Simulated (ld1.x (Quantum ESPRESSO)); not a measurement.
Scattering properties, PAW potential for thulium

```json
{"Element": "Tm (Z = 69)", "Generator": "ld1.x (Quantum ESPRESSO) 7.5", "Type": "PAW", "Functional": "PBE", "Relativity": "scalar-relativistic", "Frozen core": "[Kr] 4d10", "Valence charge": "23", "Reference configuration": "4f13 5s2 5p6 5d0 6s1 6p0 (charge +1)", "Partial waves": "5s (bound): rcut 1.60, rcutus 2.00 bohr; 6s (bound): rcut 1.60, rcutus 2.00 bohr; 5p (bound): rcut 2.70, rcutus 2.85 bohr; 6p (bound, empty): rcut 2.70, rcutus 2.85 bohr; 5d (bound, empty): rcut 1.80, rcutus 2.55 bohr; 5d channel at -0.2 Ry: rcut 1.80, rcutus 2.55 bohr; 4f (bound): rcut 1.05, rcutus 1.30 bohr; 4f channel at 2.6 Ry: rcut 1.05, rcutus 1.30 bohr", "Local potential": "all-electron potential smoothed inside 1.00 bohr (lloc = -1)", "Core correction": "a·sin(br)/r model core inside 0.75 bohr", "Augmentation charge": "PSQ, inside the norm-conserving radii"}
```

The phase is arctan(r·u′/u) with u = r·R(r), unwrapped; energies in Ry, scanned from -6 to 5 Ry. A pole is an energy at which the radial function vanishes at the test radius. The pseudo phase is shifted by a multiple of π to meet the all-electron one at the reference energy, and phase errors are pseudo minus all-electron; the curves can meet again beyond the range given. Levels narrower than the energy grid can be missing from the lists of poles.

Question: For each channel, where are the poles, and over which energies does the pseudopotential scatter like the atom?

Answer:

```tsv
channel	radius (bohr)	reference energy (Ry)	poles, all-electron	poles, pseudo	unbroken range about the reference energy with phases within 0.05 rad	phase error 1 Ry above the reference energy (rad)
s	3.11	-0.67	-4.40, 1.17	-4.40, 1.19	below 3.3	+0.001
p	3.11	-0.40	-2.40, 2.40	-2.40	-0.6 to -0.3	+1.978
d	3.11	-0.48	0.09, 4.62	0.09, 3.81	below 1.7	-0.000
f	3.11	-0.72	-0.70, 2.71	-0.70, 2.71	the whole range	+0.000
```

The ghost test of this file was not conclusive. Its overlap operator is not positive definite in a basis up to 400 Ry (lowest eigenvalue s -0.0030, p -1.30), so the file is unfit for use: the generalised eigenproblem breaks down once the basis is large enough, and its test numbers describe a broken file.

Phases in the p channel:

```json
{"E (Ry)": "-6.00", "all-electron": "1.427", "pseudo": "1.430"}
{"E (Ry)": "-5.48", "all-electron": "1.418", "pseudo": "1.423"}
{"E (Ry)": "-4.96", "all-electron": "1.408", "pseudo": "1.414"}
{"E (Ry)": "-4.44", "all-electron": "1.395", "pseudo": "1.403"}
{"E (Ry)": "-3.92", "all-electron": "1.377", "pseudo": "1.388"}
{"E (Ry)": "-3.40", "all-electron": "1.350", "pseudo": "1.365"}
{"E (Ry)": "-2.88", "all-electron": "1.280", "pseudo": "1.305"}
{"E (Ry)": "-2.36", "all-electron": "-1.629", "pseudo": "-1.617"}
{"E (Ry)": "-1.84", "all-electron": "-1.798", "pseudo": "-1.764"}
{"E (Ry)": "-1.32", "all-electron": "-1.878", "pseudo": "-1.822"}
{"E (Ry)": "-0.80", "all-electron": "-2.005", "pseudo": "-1.935"}
{"E (Ry)": "-0.28", "all-electron": "-2.331", "pseudo": "-2.276"}
{"E (Ry)": "0.24", "all-electron": "-3.466", "pseudo": "-2.135"}
{"E (Ry)": "0.76", "all-electron": "-4.303", "pseudo": "-2.222"}
{"E (Ry)": "1.28", "all-electron": "-4.538", "pseudo": "-2.544"}
{"E (Ry)": "1.80", "all-electron": "-4.641", "pseudo": "-3.249"}
{"E (Ry)": "2.32", "all-electron": "-4.704", "pseudo": "-3.942"}
{"E (Ry)": "2.84", "all-electron": "-4.753", "pseudo": "-4.269"}
{"E (Ry)": "3.36", "all-electron": "-4.799", "pseudo": "-4.425"}
{"E (Ry)": "3.88", "all-electron": "-4.853", "pseudo": "-4.512"}
{"E (Ry)": "4.40", "all-electron": "-4.934", "pseudo": "-4.568"}
{"E (Ry)": "4.92", "all-electron": "-5.104", "pseudo": "-4.607"}
```

Timing: the calculation behind this took 2.9 s on one thread (processor not recorded).
